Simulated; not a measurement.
Kinetic energies: the exact non-interacting value of the Kohn-Sham orbitals and orbital-free approximations, in hartree. Species: Am [Rn] 5f7 7s2; Hg [Hg]; Ag+ [Kr] 4d10; Mc [Rn] 5f14 6d10 7s2 7p3. Method: non-relativistic Kohn-Sham, PBE, spin-polarised, spherical densities, point nucleus; computed with a radial shooting solver on a logarithmic mesh with Libxc functionals. Every spin shell is full or empty, so the densities are truly spherical. Functionals are evaluated on that one density, not self-consistently.

| functional | Am | Hg | Ag+ | Mc |
|---|---|---|---|---|
| exact | 27694.9 | 18408.3 | 5197.12 | 43582.6 |
| Thomas-Fermi | 26490 | 17558 | 4917.2 | 41795 |
| von Weizsacker | 9252.5 | 6517.1 | 2204.1 | 13650 |
| TF + vW | 35742 | 24075 | 7121.3 | 55445 |
| TF + vW/9 | 27518 | 18282 | 5162.1 | 43311 |
| LC94 | 27707 | 18411 | 5201.0 | 43599 |
| revAPBEK | 27746 | 18441 | 5213.6 | 43652 |
| Perdew 92 | 27520 | 18283 | 5162.6 | 43314 |
| Thakkar | 27470 | 18264 | 5168.9 | 43201 |
| Pearson | 27480 | 18254 | 5148.7 | 43261 |
| PG1 | 30913 | 20691 | 6000.5 | 48285 |
| DePristo-Kress | 27643 | 18371 | 5193.0 | 43493 |
| Ernzerhof | 27570 | 18320 | 5177.1 | 43386 |

Cost: 4 timed runs behind this took 0.15 to 0.25 s of wall time each, on one thread (processor not recorded).
